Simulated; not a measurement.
**Molecular dynamics of ClF2H3Si**

input.yaml

```yaml
crystal:
  periodic: [false, false, false]
  atoms:
    - { symbol: Si, position_ang: [-0.403372, -0.100718, -0.246512] }
    - { symbol: H, position_ang: [1.179004, -0.646908, 0.027334] }
    - { symbol: F, position_ang: [-0.4364, -1.421004, -1.251646] }
    - { symbol: F, position_ang: [-1.345226, -0.585564, 0.990369] }
    - { symbol: H, position_ang: [-0.839012, 0.965497, -1.174189] }
    - { symbol: H, position_ang: [1.221277, 0.167571, 0.520083] }
    - { symbol: Cl, position_ang: [0.623828, 1.621123, 1.13446] }
basis:
  gaussian: { orbitals: def2-SVPD }
hamiltonian:
  xc: pbe
md:
  timestep: 0.5
  n_steps: 200
  ensemble: nve
  temperature: 300.0
  initial_velocities: maxwell_boltzmann
  seed: 5377
```

Run as:

```bash
$ dft run input.yaml --threads 2 --pin off --max-ram 3072MiB --backend cpu --events-out ev --progress --plain --runs-dir out
```

It starts at the highest image of a converged band, a first-order saddle point between two minima.

Output, in part (one step line in 4, the closing report, with atoms numbered from 0):

```
md step     0: t =     0.00 fs  T =   300.0 K  F+E_penalty+E_count = -25860.26740336 eV  E_kin = 0.193890 eV  conserved = -25860.07351336 eV  (28 SCF iters)
md step     4: t =     2.00 fs  T =   292.5 K  F+E_penalty+E_count = -25860.26252681 eV  E_kin = 0.189030 eV  conserved = -25860.07349662 eV  (29 SCF iters)
md step     8: t =     4.00 fs  T =   276.9 K  F+E_penalty+E_count = -25860.25244755 eV  E_kin = 0.178979 eV  conserved = -25860.07346877 eV  (29 SCF iters)
md step    12: t =     6.00 fs  T =   263.7 K  F+E_penalty+E_count = -25860.24389233 eV  E_kin = 0.170449 eV  conserved = -25860.07344359 eV  (28 SCF iters)
md step    16: t =     8.00 fs  T =   263.4 K  F+E_penalty+E_count = -25860.24364068 eV  E_kin = 0.170228 eV  conserved = -25860.07341299 eV  (29 SCF iters)
md step    20: t =    10.00 fs  T =   287.8 K  F+E_penalty+E_count = -25860.25940893 eV  E_kin = 0.186017 eV  conserved = -25860.07339186 eV  (29 SCF iters)
md step    24: t =    12.00 fs  T =   345.4 K  F+E_penalty+E_count = -25860.29665871 eV  E_kin = 0.223255 eV  conserved = -25860.07340335 eV  (30 SCF iters)
md step    28: t =    14.00 fs  T =   436.5 K  F+E_penalty+E_count = -25860.35553322 eV  E_kin = 0.282126 eV  conserved = -25860.07340726 eV  (30 SCF iters)
md step    32: t =    16.00 fs  T =   562.1 K  F+E_penalty+E_count = -25860.43676379 eV  E_kin = 0.363311 eV  conserved = -25860.07345258 eV  (29 SCF iters)
md step    36: t =    18.00 fs  T =   708.6 K  F+E_penalty+E_count = -25860.53146126 eV  E_kin = 0.457957 eV  conserved = -25860.07350469 eV  (29 SCF iters)
md step    40: t =    20.00 fs  T =   858.3 K  F+E_penalty+E_count = -25860.62823477 eV  E_kin = 0.554715 eV  conserved = -25860.07352024 eV  (29 SCF iters)
md step    44: t =    22.00 fs  T =  1003.5 K  F+E_penalty+E_count = -25860.72209951 eV  E_kin = 0.648577 eV  conserved = -25860.07352299 eV  (29 SCF iters)
md step    48: t =    24.00 fs  T =  1145.4 K  F+E_penalty+E_count = -25860.81377179 eV  E_kin = 0.740294 eV  conserved = -25860.07347802 eV  (29 SCF iters)
md step    52: t =    26.00 fs  T =  1294.6 K  F+E_penalty+E_count = -25860.91016121 eV  E_kin = 0.836687 eV  conserved = -25860.07347408 eV  (29 SCF iters)
md step    56: t =    28.00 fs  T =  1453.7 K  F+E_penalty+E_count = -25861.01301013 eV  E_kin = 0.939553 eV  conserved = -25860.07345732 eV  (29 SCF iters)
md step    60: t =    30.00 fs  T =  1625.4 K  F+E_penalty+E_count = -25861.12396439 eV  E_kin = 1.050480 eV  conserved = -25860.07348434 eV  (29 SCF iters)
md step    64: t =    32.00 fs  T =  1803.5 K  F+E_penalty+E_count = -25861.23909014 eV  E_kin = 1.165598 eV  conserved = -25860.07349239 eV  (29 SCF iters)
md step    68: t =    34.00 fs  T =  1982.8 K  F+E_penalty+E_count = -25861.35499177 eV  E_kin = 1.281461 eV  conserved = -25860.07353078 eV  (30 SCF iters)
md step    72: t =    36.00 fs  T =  2152.2 K  F+E_penalty+E_count = -25861.46451722 eV  E_kin = 1.390966 eV  conserved = -25860.07355130 eV  (30 SCF iters)
md step    76: t =    38.00 fs  T =  2303.5 K  F+E_penalty+E_count = -25861.56230486 eV  E_kin = 1.488727 eV  conserved = -25860.07357756 eV  (29 SCF iters)
md step    80: t =    40.00 fs  T =  2428.0 K  F+E_penalty+E_count = -25861.64279446 eV  E_kin = 1.569200 eV  conserved = -25860.07359464 eV  (30 SCF iters)
md step    84: t =    42.00 fs  T =  2520.3 K  F+E_penalty+E_count = -25861.70246594 eV  E_kin = 1.628864 eV  conserved = -25860.07360186 eV  (29 SCF iters)
md step    88: t =    44.00 fs  T =  2579.2 K  F+E_penalty+E_count = -25861.74056815 eV  E_kin = 1.666965 eV  conserved = -25860.07360271 eV  (29 SCF iters)
md step    92: t =    46.00 fs  T =  2607.8 K  F+E_penalty+E_count = -25861.75897062 eV  E_kin = 1.685407 eV  conserved = -25860.07356411 eV  (29 SCF iters)
md step    96: t =    48.00 fs  T =  2618.6 K  F+E_penalty+E_count = -25861.76595291 eV  E_kin = 1.692415 eV  conserved = -25860.07353755 eV  (28 SCF iters)
md step   100: t =    50.00 fs  T =  2626.8 K  F+E_penalty+E_count = -25861.77116725 eV  E_kin = 1.697691 eV  conserved = -25860.07347585 eV  (28 SCF iters)
md step   104: t =    52.00 fs  T =  2653.6 K  F+E_penalty+E_count = -25861.78847030 eV  E_kin = 1.715008 eV  conserved = -25860.07346231 eV  (28 SCF iters)
md step   108: t =    54.00 fs  T =  2708.5 K  F+E_penalty+E_count = -25861.82394473 eV  E_kin = 1.750500 eV  conserved = -25860.07344491 eV  (28 SCF iters)
md step   112: t =    56.00 fs  T =  2792.3 K  F+E_penalty+E_count = -25861.87820281 eV  E_kin = 1.804681 eV  conserved = -25860.07352197 eV  (28 SCF iters)
md step   116: t =    58.00 fs  T =  2883.6 K  F+E_penalty+E_count = -25861.93722321 eV  E_kin = 1.863654 eV  conserved = -25860.07356896 eV  (29 SCF iters)
md step   120: t =    60.00 fs  T =  2960.4 K  F+E_penalty+E_count = -25861.98696271 eV  E_kin = 1.913300 eV  conserved = -25860.07366316 eV  (29 SCF iters)
md step   124: t =    62.00 fs  T =  2993.4 K  F+E_penalty+E_count = -25862.00833108 eV  E_kin = 1.934653 eV  conserved = -25860.07367791 eV  (28 SCF iters)
md step   128: t =    64.00 fs  T =  2969.4 K  F+E_penalty+E_count = -25861.99284216 eV  E_kin = 1.919113 eV  conserved = -25860.07372881 eV  (28 SCF iters)
md step   132: t =    66.00 fs  T =  2878.1 K  F+E_penalty+E_count = -25861.93378325 eV  E_kin = 1.860107 eV  conserved = -25860.07367648 eV  (28 SCF iters)
md step   136: t =    68.00 fs  T =  2732.5 K  F+E_penalty+E_count = -25861.83970334 eV  E_kin = 1.766037 eV  conserved = -25860.07366627 eV  (27 SCF iters)
md step   140: t =    70.00 fs  T =  2543.3 K  F+E_penalty+E_count = -25861.71733653 eV  E_kin = 1.643757 eV  conserved = -25860.07357972 eV  (30 SCF iters)
md step   144: t =    72.00 fs  T =  2333.8 K  F+E_penalty+E_count = -25861.58191611 eV  E_kin = 1.508347 eV  conserved = -25860.07356893 eV  (30 SCF iters)
md step   148: t =    74.00 fs  T =  2118.0 K  F+E_penalty+E_count = -25861.44232783 eV  E_kin = 1.368840 eV  conserved = -25860.07348798 eV  (30 SCF iters)
md step   152: t =    76.00 fs  T =  1919.3 K  F+E_penalty+E_count = -25861.31390695 eV  E_kin = 1.240418 eV  conserved = -25860.07348890 eV  (30 SCF iters)
md step   156: t =    78.00 fs  T =  1744.6 K  F+E_penalty+E_count = -25861.20099142 eV  E_kin = 1.127555 eV  conserved = -25860.07343620 eV  (30 SCF iters)
md step   160: t =    80.00 fs  T =  1605.0 K  F+E_penalty+E_count = -25861.11080083 eV  E_kin = 1.037334 eV  conserved = -25860.07346703 eV  (29 SCF iters)
md step   164: t =    82.00 fs  T =  1498.4 K  F+E_penalty+E_count = -25861.04184613 eV  E_kin = 0.968408 eV  conserved = -25860.07343766 eV  (30 SCF iters)
md step   168: t =    84.00 fs  T =  1429.2 K  F+E_penalty+E_count = -25860.99716546 eV  E_kin = 0.923683 eV  conserved = -25860.07348263 eV  (30 SCF iters)
md step   172: t =    86.00 fs  T =  1387.0 K  F+E_penalty+E_count = -25860.96985635 eV  E_kin = 0.896388 eV  conserved = -25860.07346818 eV  (30 SCF iters)
md step   176: t =    88.00 fs  T =  1370.0 K  F+E_penalty+E_count = -25860.95895990 eV  E_kin = 0.885461 eV  conserved = -25860.07349852 eV  (30 SCF iters)
md step   180: t =    90.00 fs  T =  1375.4 K  F+E_penalty+E_count = -25860.96237267 eV  E_kin = 0.888915 eV  conserved = -25860.07345800 eV  (30 SCF iters)
md step   184: t =    92.00 fs  T =  1413.2 K  F+E_penalty+E_count = -25860.98683510 eV  E_kin = 0.913370 eV  conserved = -25860.07346479 eV  (30 SCF iters)
md step   188: t =    94.00 fs  T =  1485.0 K  F+E_penalty+E_count = -25861.03322750 eV  E_kin = 0.959785 eV  conserved = -25860.07344204 eV  (30 SCF iters)
md step   192: t =    96.00 fs  T =  1593.8 K  F+E_penalty+E_count = -25861.10357890 eV  E_kin = 1.030100 eV  conserved = -25860.07347935 eV  (29 SCF iters)
md step   196: t =    98.00 fs  T =  1730.3 K  F+E_penalty+E_count = -25861.19179947 eV  E_kin = 1.118287 eV  conserved = -25860.07351255 eV  (30 SCF iters)
md step   200: t =   100.00 fs  T =  1879.3 K  F+E_penalty+E_count = -25861.28814420 eV  E_kin = 1.214560 eV  conserved = -25860.07358409 eV  (27 SCF iters)
Total energy: -25861.28820243 eV, -950.3848120287 hartree
Atom 0 at    -0.861682     0.093976     0.009302 Å, force    -0.177903     1.502638    -0.583056 eV/Å
Atom 1 at     5.008279    -5.109851     0.669182 Å, force    -0.065719     0.083342    -0.004359 eV/Å
Atom 2 at     0.273607    -0.543017    -0.937392 Å, force    -0.014050    -2.321115    -1.114954 eV/Å
Atom 3 at    -1.820872    -0.651936     1.095620 Å, force     0.701085    -0.394298     0.352934 eV/Å
Atom 4 at    -1.917317     0.554348    -0.935998 Å, force     0.175942     0.339594     0.113821 eV/Å
Atom 5 at     5.482707    -5.708676     0.698255 Å, force     0.065664    -0.083211     0.004278 eV/Å
Atom 6 at     0.661928     1.337596     0.676882 Å, force    -0.685020     0.873049     1.231335 eV/Å
Dipole moment:    -0.216031     0.021035    -0.066940 e Å
```

All steps were run. The conserved energy stayed within 0.031 meV per atom of its start (net change -0.01 meV per atom), so the integration is sound. The kinetic energy rose, since the run started high on the potential surface and went downhill. It ends in pieces (ClF2HSi + H2), so much of that is their flight and rotation, not heat. A run of 0.1 ps of so small a system gives no equilibrium averages. The orbitals stay closed-shell, which can raise the energy where a bond breaks towards radicals; this wasn't checked here.

Between its relaxed ends the band would form Si1–Cl7, H2–H6 and break Si1–H2, H6–Cl7. These pairs go: Si1–Cl7 2.43 → 2.08 Å, H2–H6 0.95 → 0.76 Å, Si1–H2 1.70 → 7.87 Å, H6–Cl7 1.69 → 8.54 Å. In the last frame they stand as after the step (other bonds may differ from the relaxed reactants and products). It ends as ClF2HSi + H2. Pairs count as bonded within 1.25 times the sum of covalent radii (0.12 Å more for H–H).

Last frame:

```xyz
7
Properties=species:S:1:pos:R:3
Si -0.862 0.094 0.009
H 5.008 -5.110 0.669
F 0.274 -0.543 -0.937
F -1.821 -0.652 1.096
H -1.917 0.554 -0.936
H 5.483 -5.709 0.698
Cl 0.662 1.338 0.677
```

Run time: 4.4 min on 2 threads of Intel(R) Xeon(R) Platinum 8488C (Sapphire Rapids) (shared host), peak memory 0.17 GiB.
